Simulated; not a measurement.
Ce I, configuration [Xe] 4f1 5d1 6s2 (the NIST ground configuration).

All-electron calculation, scalar-relativistic Kohn-Sham, r2SCAN, spin-polarised, spherical densities, finite nucleus; open shells are filled with parallel spins first (spin-orbit coupling, left out, can overturn this in heavy ions); meta-GGA in the generalised Kohn-Sham scheme; Fermi nuclear charge, rms radius 4.8771 fm. Program: a radial shooting solver on a logarithmic mesh with Libxc functionals.

Energy parts (eV):
total: -241122.86
kinetic: 255559.33
electron-nucleus: -584015.17
Hartree: 93040.39
exchange-correlation: -5707.41

Orbitals (lengths in bohr, moments of r in powers of bohr; <r^-3> diverges for s and p1/2):
orbital  occ.  eigenvalue (eV)  <r^-3>      <r^4>      <r^2>      <r>
1s up       1        -40333.47       -  1.778e-06  0.0008212  0.02458
1s down     1        -40333.48       -  1.778e-06  0.0008212  0.02458
2s up       1        -6477.477       -  0.0002933    0.01306   0.1052
2s down     1        -6477.441       -  0.0002933    0.01306   0.1052
2p up       3        -5798.044    7973  0.0002150    0.01042  0.09238
2p down     3        -5798.018    7974  0.0002150    0.01042  0.09238
3s up       1        -1402.443       -    0.01184    0.08841   0.2781
3s down     1        -1402.127       -    0.01184    0.08838   0.2781
3p up       3        -1185.117    1602    0.01241    0.08854   0.2764
3p down     3        -1184.795    1603    0.01240    0.08851   0.2763
3d up       5        -876.6407   218.6    0.01036    0.07582   0.2536
3d down     5        -876.3659   218.7    0.01034    0.07577   0.2535
4s up       1        -287.4028       -     0.3051     0.4584   0.6377
4s down     1        -286.4046       -     0.3050     0.4583   0.6376
4p up       3        -216.0546   341.4     0.4002     0.5175   0.6749
4p down     3        -215.0354   341.5     0.4001     0.5174   0.6748
4d up       5        -113.0230   38.51     0.6742     0.6429   0.7447
4d down     5        -111.9638   38.53     0.6748     0.6429   0.7446
4f up       1          -5.4984   4.226      8.199      1.637    1.107
4f down     0          -4.3872   4.228      8.804      1.654    1.110
5s up       1         -42.2177       -      10.05      2.613    1.525
5s down     1         -41.3382       -      10.03      2.612    1.525
5p up       3         -24.4528   49.13      19.12      3.519    1.762
5p down     3         -23.5275   49.29      19.01      3.506    1.759
5d up       1          -3.3767   2.510      201.0      10.08    2.893
5d down     0          -2.4582   2.322      296.7      11.80    3.092
6s up       1          -4.0121       -      655.4      20.78    4.295
6s down     1          -3.5602       -      861.7      23.65    4.576
6p up       0          -1.3239   3.856       2118      35.66    5.580
6p down     0          -1.2380   2.990       2159      37.88    5.810

The highest occupied level is 5d up at -3.377 eV. The configuration is held as typed, so some empty levels lie below it. For comparison, the ionisation energy in NIST's Atomic Spectra Database is 5.539 eV (measured). In exact Kohn-Sham theory the highest level is minus the ionisation energy, but local and semilocal functionals leave it too shallow, through self-interaction and a potential that decays too fast; potentials with the right tail come closer. Summed over all electrons, <r^2> = 94.45 bohr^2, which gives a Langevin (diamagnetic) susceptibility term of -74.8 x 10^-6 cm^3/mol.

Time and hardware: the run behind this took 0.33 s of wall time on one thread (processor not recorded).
